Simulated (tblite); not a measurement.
Run record: tight-binding relaxation, `C=CC[Si@@H](F)Br`.

Computed with GFN2-xTB geometry optimisation, gas phase (tblite 0.8.0). Start geometry: from a force field or distance geometry. The input is one job of a driver script: a line of settings, then coordinates in Å.

Command:
```bash
OMP_NUM_THREADS=1 python probes_run.py task.json out
```

Input:
```
{"job": {"kind": "relax", "xc": "GFN2-xTB", "basis": "xTB"}, "charge": 0, "multiplicity": 1}
C      2.136200    -0.121700    -0.298000
C      0.974000     0.531100    -0.066000
C     -0.170300    -0.071200     0.708300
Si    -1.779300    -0.266600    -0.258900
F     -2.861500    -0.954600     0.729300
Br    -2.541900     1.712600    -0.880100
H      2.935900     0.371600    -0.840300
H      2.304200    -1.133000     0.042000
H      0.883400     1.552800    -0.400000
H     -0.376900     0.569300     1.580200
H      0.098000    -1.051400     1.103400
H     -1.600700    -1.139400    -1.445900
```

**Question.** What does the run print?

**Answer.** 
```
step      E/eV     max force
  0    -546.88714    1.911
  1    -546.92103    1.549
  2    -546.94838    0.326
  3    -546.95861    0.261
  4    -546.96731    0.260
  5    -546.97310    0.236
  6    -546.97734    0.160
  7    -546.98047    0.163
  8    -546.98283    0.145
  9    -546.98395    0.100
... (49 lines left out)
 59    -546.99085    0.022
 60    -546.99092    0.031
 61    -546.99100    0.033
 62    -546.99106    0.020
 63    -546.99109    0.014
 64    -546.99111    0.017
 65    -546.99115    0.023
 66    -546.99119    0.026
 67    -546.99123    0.018
 68    -546.99125    0.010
```

«max force» is the largest atomic force in eV/Å.

**Question.** From which step on does the largest force stay under 0.1 eV/Å, and how much energy is left to gain from there?

**Answer.** From step 9 (0.100 eV/Å), 7.3 meV above the end.

Main results: energy lowered by 2.4 kcal/mol over 68 steps; largest atomic force 0.010 eV/Å at the end.

**Question.** Give the final coordinates.

**Answer.** 0.120 Å rms from the input after alignment:
```
atom  x, y, z in Å
C1     2.0553   -0.1178   -0.3584
C2     0.9796    0.5459    0.0208
C3    -0.1477   -0.0541    0.7959
Si4   -1.6822   -0.3014   -0.2841
F5    -2.8549   -0.9067    0.6314
Br6   -2.4431    1.6472   -0.9695
H7     2.8408    0.3482   -0.9270
H8     2.1995   -1.1566   -0.1077
H9     0.8586    1.5876   -0.2476
H10   -0.4023    0.6000    1.6356
H11    0.1575   -1.0164    1.2109
H12   -1.5599   -1.1767   -1.4263
```

Time: 0.66 s wall. Hardware: an Arm Neoverse N1 with one thread, no GPU, shared host.
Labels such as C1 count atoms from 1, the log's own numbers from 0.
